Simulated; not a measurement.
# Nudged elastic band run: C2H6SSi

Input:

```yaml
crystal:
  periodic: [false, false, false]
  atoms:
    - { symbol: Si, position_ang: [-0.952477, 1.031517, 0.286744] }
    - { symbol: C, position_ang: [-0.000493, -0.333333, -0.591828] }
    - { symbol: C, position_ang: [1.23912, -0.895388, 0.005011] }
    - { symbol: S, position_ang: [-0.186907, -1.991493, 0.147581] }
    - { symbol: H, position_ang: [-0.538254, 2.377331, -0.225197] }
    - { symbol: H, position_ang: [-0.653258, 0.942241, 1.746338] }
    - { symbol: H, position_ang: [-2.416646, 0.863655, 0.052931] }
    - { symbol: H, position_ang: [-0.043207, -0.341173, -1.689033] }
    - { symbol: H, position_ang: [2.027773, -1.230803, -0.676758] }
    - { symbol: H, position_ang: [1.607548, -0.473654, 0.947211] }
basis:
  gaussian: { orbitals: def2-SVP }
hamiltonian:
  xc: pbe0
neb:
  order_check: false
  images: 5
  f_tol: 0.05
  max_iterations: 60
  optimiser: fire
  climbing: immediate
  final_atoms:
    - { symbol: Si, position_ang: [-0.96700325, 1.21847031, 0.44075836] }
    - { symbol: C, position_ang: [0.10183443, 0.08327719, -0.5360018] }
    - { symbol: C, position_ang: [1.29312543, -0.63250569, -0.12409412] }
    - { symbol: S, position_ang: [-0.20685476, -1.68276378, -0.33363258] }
    - { symbol: H, position_ang: [-0.4638761, 2.61477494, 0.24777448] }
    - { symbol: H, position_ang: [-1.03504233, 1.00593325, 1.9371493] }
    - { symbol: H, position_ang: [-2.36850689, 1.11728986, -0.07153399] }
    - { symbol: H, position_ang: [-0.01324018, -2.1903104, -1.59775502] }
    - { symbol: H, position_ang: [2.0607773, -0.9073355, -0.87118189] }
    - { symbol: H, position_ang: [1.68198535, -0.67793017, 0.91151726] }
  initial_path:
    images:
      - { positions_ang: [[-0.952477, 1.031517, 0.286744], [-0.000493, -0.333333, -0.591828], [1.23912, -0.895388, 0.005011], [-0.186907, -1.991493, 0.147581], [-0.538254, 2.377331, -0.225197], [-0.653258, 0.942241, 1.746338], [-2.416646, 0.863655, 0.052931], [-0.043207, -0.341173, -1.689033], [2.027773, -1.230803, -0.676758], [1.607548, -0.473654, 0.947211]] }
      - { positions_ang: [[-0.92600227, 1.03873716, 0.30312062], [0.02299076, -0.27394188, -0.60909798], [1.24682164, -0.84848696, -0.00742463], [-0.12308393, -1.92724474, 0.04050279], [-0.48058588, 2.40249384, -0.1292774], [-0.71704338, 0.9150862, 1.76046544], [-2.38268809, 0.94239597, 0.00294821], [-0.21638118, -0.66394221, -1.67768828], [2.06420057, -1.14697721, -0.65468063], [1.59497076, -0.48922018, 0.97413187]] }
      - { positions_ang: [[-0.89952753, 1.04595732, 0.31949724], [0.04647451, -0.21455075, -0.62636796], [1.25452329, -0.80158592, -0.01986026], [-0.05926086, -1.86299647, -0.06657542], [-0.42291775, 2.42765668, -0.0333578], [-0.78082877, 0.8879314, 1.77459288], [-2.34873017, 1.02113695, -0.04703458], [-0.38955537, -0.98671143, -1.66634357], [2.10062813, -1.06315141, -0.63260325], [1.58239352, -0.50478637, 1.00105274]] }
      - { positions_ang: [[-0.8730528, 1.05317748, 0.33587386], [0.06995827, -0.15515963, -0.64363794], [1.26222493, -0.75468488, -0.03229589], [0.0045622, -1.79874821, -0.17365364], [-0.36524963, 2.45281952, 0.06256179], [-0.84461415, 0.8607766, 1.78872032], [-2.31477226, 1.09987792, -0.09701737], [-0.56272955, -1.30948064, -1.65499885], [2.1370557, -0.97932562, -0.61052588], [1.56981629, -0.52035255, 1.02797361]] }
      - { positions_ang: [[-0.90436962, 1.10827509, 0.37083536], [0.08058366, -0.07568069, -0.60775923], [1.2725251, -0.71395848, -0.0628953], [-0.06591012, -1.76008673, -0.22697995], [-0.39812512, 2.50680466, 0.12429936], [-0.90809021, 0.90916215, 1.83819664], [-2.3326838, 1.1056819, -0.08852291], [-0.37956643, -1.60309056, -1.63591757], [2.11162957, -0.95532891, -0.69741121], [1.60720597, -0.57287842, 0.98915482]] }
      - { positions_ang: [[-0.93568643, 1.1633727, 0.40579686], [0.09120905, 0.00379825, -0.57188051], [1.28282526, -0.67323208, -0.09349471], [-0.13638244, -1.72142525, -0.28030627], [-0.43100061, 2.5607898, 0.18603692], [-0.97156627, 0.9575477, 1.88767297], [-2.35059535, 1.11148588, -0.08002845], [-0.19640331, -1.89670048, -1.6168363], [2.08620343, -0.93133221, -0.78429655], [1.64459566, -0.6254043, 0.95033604]] }
      - { positions_ang: [[-0.96700325, 1.21847031, 0.44075836], [0.10183443, 0.08327719, -0.5360018], [1.29312543, -0.63250569, -0.12409412], [-0.20685476, -1.68276378, -0.33363258], [-0.4638761, 2.61477494, 0.24777448], [-1.03504233, 1.00593325, 1.9371493], [-2.36850689, 1.11728986, -0.07153399], [-0.01324018, -2.1903104, -1.59775502], [2.0607773, -0.9073355, -0.87118189], [1.68198535, -0.67793017, 0.91151726]] }
```

Launched with:

```bash
$ dft run input.yaml --threads 2 --pin off --max-ram 3072MiB --backend cpu --events-out ev --progress --plain --runs-dir out
```

Output, in part (warnings, iteration lines, the closing report on the highest movable image, with atoms numbered from 0):

```
NEB end point (image 0): max|allowed force component| = 1.754e-2 eV/Å (the criterion of neb.relax_end_points is 1.000e-2)
NEB end point (image 6): max|allowed force component| = 1.963e-2 eV/Å (the criterion of neb.relax_end_points is 1.000e-2)
NEB iter   1: max|band force component| = 8.206e0 eV/Å  barrier→ = 4.7296 eV  barrier← = 1.9999 eV  CI = image 3  Δτ_max = 0.1361 Å  (189 SCF iters)
NEB iter   2: max|band force component| = 2.821e0 eV/Å  barrier→ = 3.6208 eV  barrier← = 0.8911 eV  CI = image 3  Δτ_max = 0.1477 Å  (152 SCF iters)
NEB iter   3: max|band force component| = 2.356e0 eV/Å  barrier→ = 3.3264 eV  barrier← = 0.5967 eV  CI = image 4  Δτ_max = 0.0098 Å  (153 SCF iters)
NEB iter   4: max|band force component| = 1.735e0 eV/Å  barrier→ = 3.3078 eV  barrier← = 0.5781 eV  CI = image 4  Δτ_max = 0.0175 Å  (145 SCF iters)
NEB iter   5: max|band force component| = 1.383e0 eV/Å  barrier→ = 3.2843 eV  barrier← = 0.5546 eV  CI = image 4  Δτ_max = 0.0247 Å  (151 SCF iters)
NEB iter   6: max|band force component| = 1.256e0 eV/Å  barrier→ = 3.2683 eV  barrier← = 0.5386 eV  CI = image 4  Δτ_max = 0.0305 Å  (148 SCF iters)
NEB iter   7: max|band force component| = 1.474e0 eV/Å  barrier→ = 3.2567 eV  barrier← = 0.5270 eV  CI = image 4  Δτ_max = 0.0328 Å  (147 SCF iters)
NEB iter   8: max|band force component| = 1.685e0 eV/Å  barrier→ = 3.2402 eV  barrier← = 0.5105 eV  CI = image 4  Δτ_max = 0.0068 Å  (145 SCF iters)
NEB iter   9: max|band force component| = 1.094e0 eV/Å  barrier→ = 3.2328 eV  barrier← = 0.5031 eV  CI = image 4  Δτ_max = 0.0112 Å  (137 SCF iters)
NEB iter  10: max|band force component| = 6.599e-1 eV/Å  barrier→ = 3.2235 eV  barrier← = 0.4938 eV  CI = image 4  Δτ_max = 0.0113 Å  (150 SCF iters)
NEB iter  11: max|band force component| = 7.578e-1 eV/Å  barrier→ = 3.2167 eV  barrier← = 0.4870 eV  CI = image 4  Δτ_max = 0.0030 Å  (148 SCF iters)
NEB iter  12: max|band force component| = 5.562e-1 eV/Å  barrier→ = 3.2143 eV  barrier← = 0.4846 eV  CI = image 4  Δτ_max = 0.0051 Å  (118 SCF iters)
NEB iter  13: max|band force component| = 5.186e-1 eV/Å  barrier→ = 3.2102 eV  barrier← = 0.4805 eV  CI = image 4  Δτ_max = 0.0063 Å  (123 SCF iters)
NEB iter  14: max|band force component| = 4.634e-1 eV/Å  barrier→ = 3.2053 eV  barrier← = 0.4755 eV  CI = image 4  Δτ_max = 0.0078 Å  (123 SCF iters)
NEB iter  15: max|band force component| = 5.308e-1 eV/Å  barrier→ = 3.1997 eV  barrier← = 0.4699 eV  CI = image 4  Δτ_max = 0.0090 Å  (123 SCF iters)
NEB iter  16: max|band force component| = 5.171e-1 eV/Å  barrier→ = 3.1934 eV  barrier← = 0.4637 eV  CI = image 4  Δτ_max = 0.0099 Å  (122 SCF iters)
NEB iter  17: max|band force component| = 2.822e-1 eV/Å  barrier→ = 3.1870 eV  barrier← = 0.4573 eV  CI = image 4  Δτ_max = 0.0116 Å  (123 SCF iters)
NEB iter  18: max|band force component| = 2.108e-1 eV/Å  barrier→ = 3.1812 eV  barrier← = 0.4515 eV  CI = image 4  Δτ_max = 0.0136 Å  (136 SCF iters)
NEB iter  19: max|band force component| = 4.016e-1 eV/Å  barrier→ = 3.1767 eV  barrier← = 0.4470 eV  CI = image 4  Δτ_max = 0.0152 Å  (138 SCF iters)
NEB iter  20: max|band force component| = 2.390e-1 eV/Å  barrier→ = 3.1737 eV  barrier← = 0.4439 eV  CI = image 4  Δτ_max = 0.0165 Å  (133 SCF iters)
NEB iter  21: max|band force component| = 2.923e-1 eV/Å  barrier→ = 3.1730 eV  barrier← = 0.4433 eV  CI = image 4  Δτ_max = 0.0023 Å  (141 SCF iters)
NEB iter  22: max|band force component| = 2.242e-1 eV/Å  barrier→ = 3.1726 eV  barrier← = 0.4429 eV  CI = image 4  Δτ_max = 0.0039 Å  (113 SCF iters)
NEB iter  23: max|band force component| = 1.819e-1 eV/Å  barrier→ = 3.1720 eV  barrier← = 0.4423 eV  CI = image 4  Δτ_max = 0.0053 Å  (119 SCF iters)
NEB iter  24: max|band force component| = 2.096e-1 eV/Å  barrier→ = 3.1714 eV  barrier← = 0.4417 eV  CI = image 4  Δτ_max = 0.0064 Å  (118 SCF iters)
NEB iter  25: max|band force component| = 1.377e-1 eV/Å  barrier→ = 3.1707 eV  barrier← = 0.4410 eV  CI = image 4  Δτ_max = 0.0075 Å  (124 SCF iters)
NEB iter  26: max|band force component| = 1.392e-1 eV/Å  barrier→ = 3.1701 eV  barrier← = 0.4404 eV  CI = image 4  Δτ_max = 0.0084 Å  (124 SCF iters)
NEB iter  27: max|band force component| = 1.609e-1 eV/Å  barrier→ = 3.1696 eV  barrier← = 0.4399 eV  CI = image 4  Δτ_max = 0.0100 Å  (122 SCF iters)
NEB iter  28: max|band force component| = 1.171e-1 eV/Å  barrier→ = 3.1692 eV  barrier← = 0.4394 eV  CI = image 4  Δτ_max = 0.0115 Å  (123 SCF iters)
NEB iter  29: max|band force component| = 1.754e-1 eV/Å  barrier→ = 3.1688 eV  barrier← = 0.4391 eV  CI = image 4  Δτ_max = 0.0132 Å  (125 SCF iters)
NEB iter  30: max|band force component| = 9.410e-2 eV/Å  barrier→ = 3.1683 eV  barrier← = 0.4386 eV  CI = image 4  Δτ_max = 0.0155 Å  (124 SCF iters)
NEB iter  31: max|band force component| = 1.597e-1 eV/Å  barrier→ = 3.1677 eV  barrier← = 0.4380 eV  CI = image 4  Δτ_max = 0.0175 Å  (134 SCF iters)
NEB iter  32: max|band force component| = 1.430e-1 eV/Å  barrier→ = 3.1671 eV  barrier← = 0.4374 eV  CI = image 4  Δτ_max = 0.0194 Å  (136 SCF iters)
NEB iter  33: max|band force component| = 1.006e-1 eV/Å  barrier→ = 3.1665 eV  barrier← = 0.4368 eV  CI = image 4  Δτ_max = 0.0026 Å  (133 SCF iters)
NEB iter  34: max|band force component| = 1.135e-1 eV/Å  barrier→ = 3.1664 eV  barrier← = 0.4367 eV  CI = image 4  Δτ_max = 0.0031 Å  (113 SCF iters)
NEB iter  35: max|band force component| = 1.884e-1 eV/Å  barrier→ = 3.1663 eV  barrier← = 0.4366 eV  CI = image 4  Δτ_max = 0.0012 Å  (112 SCF iters)
NEB iter  36: max|band force component| = 7.938e-2 eV/Å  barrier→ = 3.1663 eV  barrier← = 0.4365 eV  CI = image 4  Δτ_max = 0.0017 Å  (101 SCF iters)
NEB iter  37: max|band force component| = 6.953e-2 eV/Å  barrier→ = 3.1662 eV  barrier← = 0.4365 eV  CI = image 4  Δτ_max = 0.0005 Å  (107 SCF iters)
NEB iter  38: max|band force component| = 3.584e-2 eV/Å  barrier→ = 3.1662 eV  barrier← = 0.4365 eV  CI = image 4  Δτ_max = 0.0000 Å  (235 SCF iters)
Total energy: -20863.69398890 eV, -766.7266121724 hartree
Atom 0 at    -0.920493     1.155041     0.363005 Å, force     0.007153    -0.004330    -0.001495 eV/Å
Atom 1 at     0.170733     0.072846    -0.691486 Å, force     0.014303     0.020358    -0.008686 eV/Å
Atom 2 at     1.257684    -0.695464    -0.109009 Å, force     0.009586     0.009797     0.000774 eV/Å
Atom 3 at    -0.122482    -1.909389    -0.183362 Å, force    -0.001201     0.020608     0.006114 eV/Å
Atom 4 at    -0.431591     2.556395     0.153462 Å, force    -0.007534    -0.001716    -0.000549 eV/Å
Atom 5 at    -0.889586     0.871706     1.844776 Å, force     0.003454    -0.018920    -0.003728 eV/Å
Atom 6 at    -2.339412     1.073499    -0.095850 Å, force     0.010403    -0.013261    -0.004586 eV/Å
Atom 7 at    -0.283289    -1.560238    -1.507710 Å, force    -0.019569    -0.002480     0.006120 eV/Å
Atom 8 at     2.106252    -1.018972    -0.729937 Å, force    -0.007490    -0.013438     0.000717 eV/Å
Atom 9 at     1.535383    -0.596524     0.959110 Å, force    -0.009105     0.003383     0.005318 eV/Å
Dipole moment:     0.245903    -0.406978     0.086987 e Å
```

It converged. Neighbouring images differ by up to 1.7 eV, so the band resolves the path poorly. Another band between the same ends (5 images) ends at a top of the same energy, where a vibrational analysis finds 1 clearly imaginary mode. The orbitals stay closed-shell, which can raise the energy where a bond breaks towards radicals; this wasn't checked here.

Final band (atoms are numbered from 1 in the order of the input):

```tsv
image	path coordinate (Å)	energy (kcal/mol)	C2–H8 (Å)	S4–H8 (Å)
0	0.00	0.0	1.10	2.47
1	0.49	0.5	1.10	2.45
2	0.97	13.8	1.10	2.10
3	1.46	54.1	1.33	1.66
4	1.95	73.0	1.88	1.38
5	2.39	67.9	2.26	1.34
6	2.84	62.9	2.51	1.38
```

Time of the run: 5.1 min on 2 threads of Intel(R) Xeon(R) Platinum 8375C CPU @ 2.90GHz (Ice Lake), on a shared host, peak memory 0.21 GiB.
